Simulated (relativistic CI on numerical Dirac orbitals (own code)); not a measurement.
Computed by Dirac-Coulomb-Breit CI, orbitals from a KLI potential per configuration, model QED, unscaled Slater integrals (own radial code, finite nucleus).

The strongest absorption lines from the ground level of an ion, among the configurations computed and to levels below about 278 eV (vacuum wavelength in nm, gf): 4.4857 (35), 4.4894 (29), 4.4937 (22), 4.5995 (0.24), 4.7554 (0.27), 5.5316 (2.9), 5.5893 (2.2), 5.6632 (1.6).

Which ion is it?
A. Mt³⁴⁺
B. Cn³⁹⁺
C. Og⁴³⁺
D. Cn³⁷⁺

D. Cn³⁷⁺ has 75 electrons and the ground level 5s2.5p6.5d7 4F_9/2; the strongest line goes to 5s2.5p6.5d6.5f 4G°_11/2. The pattern of lines fixes the number of electrons, and along that sequence the line energies rise steadily with the charge (about as its square where n changes within one kind of shell, about linearly where n is kept but much faster in heavy ions where fine structure, which grows about as Z⁴, sets the gap, and irregularly where shells cross), which fixes Z. Configurations outside the model, such as inner-shell arrays, can give stronger lines. At this charge energies of transitions that change n are usually good to better than 1 %, and those within a shell (Δn = 0) to a few per cent. Terms inside the open d or f shell come out 10 to 20 % too wide with unscaled integrals.

LS names give the leading component of a level, which can be under half, so a name can repeat, a term be missing and a line seem to break the LS rules.

Cost: the run behind this took 1.6 s (wall time) on one thread (processor not recorded).
